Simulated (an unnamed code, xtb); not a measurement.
## C6H5NOS: which of two isomers lies lower

Structure I: `N#Cc1sccc1CO`, a singlet. Structure II: `O=Cc1cnccc1S`, a singlet. Both are isolated molecules in the gas phase, relaxed with PBE0-D3(BJ)/def2-SVP; the shapes shown needn't be the lowest conformers.

I (Å):

```xyz
14

C    -0.6920    0.9810    0.9228
C    -0.3185    0.2303   -0.2167
C     0.1719   -0.5393   -2.5012
C     0.4727   -1.4879   -1.5581
C     0.1899   -1.0579   -0.2338
C     0.4128   -1.9145    0.9806
N    -0.9893    1.5923    1.8645
O     1.5309   -2.7463    0.8543
S    -0.4591    0.8927   -1.8113
H     0.2884   -0.6117   -3.5822
H     0.8918   -2.4684   -1.7845
H    -0.4553   -2.5823    1.1100
H     0.4512   -1.2767    1.8840
H     2.3127   -2.1867    0.7908
```

II (Å):

| atom | x (Å) | y (Å) | z (Å) |
| --- | --- | --- | --- |
| C | -1.2987 | -2.5456 | 1.2600 |
| C | -1.4006 | -2.0832 | -0.1257 |
| C | -0.6856 | -0.9200 | -0.4618 |
| C | -1.3795 | -0.9636 | -2.6099 |
| C | -2.1289 | -2.1148 | -2.4133 |
| C | -2.1582 | -2.7130 | -1.1445 |
| N | -0.6607 | -0.3602 | -1.6573 |
| O | -1.8377 | -3.5227 | 1.7411 |
| S | -3.1075 | -4.1564 | -0.9298 |
| H | -0.6490 | -1.9031 | 1.9022 |
| H | -0.0969 | -0.4285 | 0.3249 |
| H | -1.3581 | -0.4981 | -3.6019 |
| H | -2.6925 | -2.5528 | -3.2400 |
| H | -2.7896 | -4.2844 | 0.3922 |

Estimate E(II) − E(I) at the level CCSD(T)/def2-SVP + ΔMP2/def2-TZVPP.

Calculated at CCSD(T)/def2-SVP + ΔMP2/def2-TZVPP: E(II) − E(I) = −6.1 kcal/mol, so structure II lies lower.

The same difference at several levels:

```
                             level              geometry  E(II) − E(I) (kcal/mol)  departure from the last row (kcal/mol)  job, with rough time for the two
                          GFN2-xTB              GFN2-xTB                     −20.9                                   −14.8                      optimisation
                         HF/STO-3G              GFN2-xTB                      +6.1                                   +12.2              single point, 0.46 s
                r2SCAN-D4/def2-SVP              GFN2-xTB                     −20.2                                   −14.1               single point, 3.9 s
              PBE0-D3(BJ)/def2-SVP  PBE0-D3(BJ)/def2-SVP                     −19.4                                   −13.4                optimisation, 38 s
                       HF/def2-SVP  PBE0-D3(BJ)/def2-SVP                     −15.1                                    −9.1           part of the CCSD(T) run
                      MP2/def2-SVP  PBE0-D3(BJ)/def2-SVP                      −7.5                                    −1.4           part of the CCSD(T) run
                  CCSD(T)/def2-SVP  PBE0-D3(BJ)/def2-SVP                     −10.8                                    −4.7                      single point
CCSD(T)/def2-SVP + ΔMP2/def2-TZVPP  PBE0-D3(BJ)/def2-SVP                      −6.1                                                     single point, 1.7 min
```

As drawn, II has 1 C=O, 1 C∷C, 2 C∷N, 1 C–S, 1 S–H in place of 1 C≡N, 1 C–C, 2 C∷S, 1 C–O, 1 O–H (∷ is an aromatic bond). Structure I has a 5-membered ring (with an aromatic ring), II a 6-membered ring (with an aromatic ring).

HF/STO-3G puts the two in the other order. The largest departure from CCSD(T)/def2-SVP + ΔMP2/def2-TZVPP is that of GFN2-xTB, 14.8 kcal/mol. The last row adds to CCSD(T) the change of the MP2 difference between the two basis sets, here +4.7 kcal/mol, a large step that makes the value less sure.

With thermal terms from frequencies at re-optimised GFN2-xTB minima (ideal gas, soft modes damped towards free rotors, one conformer each, 298.15 K, 1 atm): the zero-point term adds −1.2 kcal/mol; ΔH is −7.8 and ΔG −6.2 kcal/mol.

The correlated steps freeze 13 core orbitals. Codes used: unnamed code, xtb 6.7.1; the last row on 4 threads of Arm Neoverse V2 on a shared host.
